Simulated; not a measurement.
Values are calculated unless marked as measured or tabulated.
All-electron atom: Cf+ in [Rn] 5f10 7s1 (the NIST ground configuration). Code: a radial shooting solver on a logarithmic mesh with Libxc functionals. Model: Dirac Kohn-Sham, Slater X-alpha with alpha = 0.645, spin-unpolarised, spherical densities, finite nucleus; open shells fill j = l - 1/2 first; Fermi nuclear charge, rms radius 5.84 fm (estimated from 0.836 A^(1/3) + 0.57 fm).

Normalised radial functions P(r) = r R(r) (large component), r in bohr:

```
   r/bohr * 6p1/2 (the largest magnitude, 0.977, reaches the edge; | marks zero)
0.0006014                             *
0.0008282                             *
 0.001141                             *
 0.001558                             |*
 0.002146                             |*
 0.002955                             |*
 0.004069                             | *
 0.005604                             | *
 0.007656                             |  *
  0.01054                             |   *
  0.01452                             |    *
  0.01999                             |    *
  0.02754                             |    *
  0.03762                             |  *
   0.0518                            *|
  0.07134                       *     |
  0.09825                      *      |
   0.1353                            *|
   0.1848                             |       *
   0.2545                             |       *
   0.3505                         *   |
   0.4827               *             |
   0.6648                        *    |
   0.9155                             |               *
    1.251                             |                          *
    1.722                             |                     *
    2.372                             |         *
    3.267                             |  *
    4.498                             *
    6.146                             *
    8.463                             *
    11.65                             *
```

6p1/2: eigenvalue -39.290 eV, 4 radial nodes at r = 0.0469, 0.139, 0.322, 0.718 bohr, <r> = 1.46 bohr, 90 % of the charge inside 2.12 bohr.

The run behind this took 0.27 s of wall time on one thread (processor not recorded).
